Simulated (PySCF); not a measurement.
C₅H₁₀GaNO₂.
Geometry (PBE0-D3(BJ)/def2-SVP, Å), atoms numbered from 1 in this order:
```
atom  x, y, z in Å
C1    -1.2162   -1.1036   -0.7005
N2    -1.4285   -0.0292    0.2260
C3    -2.7980    0.1450    0.6151
Ga4   -0.0557    1.0038    0.8600
O5     1.3728   -0.2340    1.4047
C6     2.3837   -0.5550    0.7184
C7     2.7639   -0.0140   -0.5136
C8     2.0518    1.0209   -1.1264
O9     0.9940    1.5650   -0.7006
H10   -0.1522   -1.1950   -0.9710
H11   -1.5308   -2.0856   -0.2882
H12   -1.7792   -0.9618   -1.6472
H13   -2.9047    0.9828    1.3224
H14   -3.2154   -0.7567    1.1111
H15   -3.4579    0.3633   -0.2510
H16   -0.1973    2.1677    1.8759
H17    3.0262   -1.3419    1.1556
H18    3.6679   -0.3872   -0.9944
H19    2.4425    1.4220   -2.0799
```

Level: PBE0/pcSseg-1 in PySCF, non-relativistic, on one gas-phase PBE0-D3(BJ)/def2-SVP geometry that isn't relaxed in the solvent. The solvent is an IEF-PCM continuum (van der Waals radii × 1.2). The model holds no explicit solvent molecules, cavitation or dispersion. Spin–orbit coupling is left out although an atom past zinc is present.

| run | E − E(gas) (kcal/mol) | HOMO (eV) | HOMO–LUMO gap (eV) | dipole (D) |
| --- | --- | --- | --- | --- |
| gas | 0.00 | -5.69 | 3.65 | 2.82 |
| P | -1.86 | -5.71 | 3.77 | 3.15 |
| Q | -4.92 | -5.82 | 3.97 | 3.68 |

Task: The runs were made in acetonitrile and cyclohexane. Which run belongs to which solvent?

Result: P = cyclohexane, Q = acetonitrile. The dielectric constants are 2.017 (cyclohexane), 35.69 (acetonitrile), and the energy falls further as ε rises. In this model the ground state sees the solvent through ε alone.

Task: How constant is the ratio of the lowering to (ε − 1)/(2ε + 1)?

Result: 
```tsv
solvent	(ε − 1)/(2ε + 1)	E − E(gas) (kcal/mol)	ratio (kcal/mol)	polarisation term (kcal/mol)
cyclohexane	0.202	-1.86	-9.2	-1.97
acetonitrile	0.479	-4.92	-10.3	-5.71
```

The ratio changes by +11.6 % in size from cyclohexane to acetonitrile. The polarisation term is half the interaction of the solute with the induced surface charges.

Time and hardware: 3 timed runs behind this (PBE0/pcSseg-1 NMR shielding; inputs of 19 atoms) took 2.2 to 2.7 min of wall time each, on one thread of Intel Xeon at 2.5 GHz. The hosts were shared, so the times are rough.
